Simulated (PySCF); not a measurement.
Match the calculated data to a structure.

All candidates are C2H7ClSi2.

- UV, strongest line: among the 10 lowest singlet transitions: S3 at 6.86 eV (181 nm, f = 0.263) [TDDFT CAM-B3LYP/def2-SVPD]
- 13C NMR: chemical shifts (computed TMS as zero) by class: 147.0 (1 C), 136.0 (1 C) ppm [GIAO B97-2/pcSseg-2]
- Rotational structure: rotational constants A, B, C: 7.683, 0.895, 0.847 GHz [PBE0-D3(BJ)/def2-SVP]
- UV, first state: lowest singlet excitation: 5.94 eV (209 nm, f = 0.129) [TDDFT CAM-B3LYP/def2-SVPD]
- Dipole: 2.48 D [CAM-B3LYP/def2-SVPD]
- XPS: Si2p3/2 106.6, Si2p3/2 107.4, Cl2p3/2 205.7, C1s 290.4, C1s 290.6, Si1s 1846.3, Si1s 1847.2, Cl1s 2828.3 eV [ΔSCF SCAN, pcX-2 on the ionised atom, pcseg-1 elsewhere, spin-free X2C, 2p3/2 from a spin–orbit splitting computed afterwards within the 2p shell]
- Triplet: lowest triplet excitation (Tamm–Dancoff): 4.12 eV [TDA CAM-B3LYP/def2-SVPD]
- NMR, other nuclei: isotropic shieldings of nuclei other than C and H, by class: 375 (1 Si), 411 (1 Si), 1028 (1 Cl) ppm [GIAO B97-2/pcSseg-2]

Electronic properties: PySCF, gas phase, density fitting. Levels stand in brackets. Geometry: PBE0-D3(BJ)/def2-SVP, one conformer, isolated molecule. NMR values are class means; diastereotopic atoms form classes of their own.

Question: Which candidate is it?
A. `Cl[SiH]1C[SiH2]C1`
B. `C=C[SiH2][SiH2]Cl`
C. `[SiH3]/C=C\[SiH2]Cl`
D. `[SiH3]/C=C/[SiH2]Cl`

Answer: B. It is `C=C[SiH2][SiH2]Cl`. Numbering: `[CH2:1]=[CH:2][SiH2:3][SiH2:4][Cl:5]`. Its formula, C2H7ClSi2, gives 1 degree of unsaturation: 0 rings and 1 π bond in the structure found. 2 carbons fall into 2 classes; from least to most shielded: terminal =CH2 carbon [C1] (147.0 ppm), alkene CH carbon [C2] (136.0 ppm). The other shieldings belong to: 375 ppm, chlorine-bound silicon [Si4]; 411 ppm, SiH2 silicon [Si3]; 1028 ppm, silicon-bound chlorine [Cl5]. The core levels belong to: Si2p3/2 106.6 eV, SiH2 silicon [Si3]; Si2p3/2 107.4 eV, chlorine-bound silicon [Si4]; Cl2p3/2 205.7 eV, silicon-bound chlorine [Cl5]; C1s 290.4 eV, alkene CH carbon [C2]; C1s 290.6 eV, terminal =CH2 carbon [C1]; Si1s 1846.3 eV, SiH2 silicon [Si3]; Si1s 1847.2 eV, chlorine-bound silicon [Si4]; Cl1s 2828.3 eV, silicon-bound chlorine [Cl5]. The optimised geometry has point group C1 and is an asymmetric top.

The others, at the same levels:
- `[SiH3]/C=C\[SiH2]Cl` fails: its computed 13C shifts are 161.5 (1 C), 155.2 (1 C) ppm, core binding energies are Si2p3/2 106.8, Si2p3/2 107.7, Cl2p3/2 205.8, C1s 290.4, C1s 290.5, Si1s 1846.6, Si1s 1847.5, Cl1s 2828.4 eV and lowest singlet excitation is 5.65 eV (219 nm, f = 0.003) (against 5.94 eV).
- `[SiH3]/C=C/[SiH2]Cl` fails: its computed 13C shifts are 158.4 (1 C), 154.1 (1 C) ppm, core binding energies are Si2p3/2 106.8, Si2p3/2 107.7, Cl2p3/2 205.9, C1s 290.4, C1s 290.4, Si1s 1846.6, Si1s 1847.6, Cl1s 2828.6 eV and rotational constant A is 5.527 GHz (against 7.683 GHz).
- `Cl[SiH]1C[SiH2]C1` fails: it has 1 carbon class against 2; its computed 13C shifts are 4.2 (2 C) ppm, core binding energies are Si2p3/2 106.7, Si2p3/2 107.4, Cl2p3/2 205.7, C1s 289.8 (×2), Si1s 1846.5, Si1s 1847.3, Cl1s 2828.3 eV and lowest singlet excitation is 6.65 eV (186 nm, f = 0.005) (against 5.94 eV).

Each candidate is one conformer, not necessarily the lowest. The conformers computed, where there is a choice (atom-mapped SMILES and torsion angles):
- `[CH2:1]=[CH:2][SiH2:3][SiH2:4][Cl:5]`: C1–C2–Si3–Si4 111°, C2–Si3–Si4–Cl5 178°
- `[SiH3:1]/[CH:2]=[CH:3]\[SiH2:4][Cl:5]`: C2–C3–Si4–Cl5 -52°
- `[SiH3:1]/[CH:2]=[CH:3]/[SiH2:4][Cl:5]`: C2–C3–Si4–Cl5 -2°

Time and hardware: 13 timed runs behind this (inputs of 12 atoms) took 36 s to 4.4 min of wall time each (median 79 s), on one thread of Arm Neoverse N1 or Arm Neoverse V2. For example: B97-2/pcSseg-2 NMR shielding (4 runs), 36 to 83 s each; PBE0-D3(BJ)/def2-SVP geometry optimisation (2 runs), 90 to 95 s each; TDDFT CAM-B3LYP/def2-SVPD (3 runs), 75 s to 4.4 min each. Each time covers all that its run computed. The hosts were shared, so the times are rough.
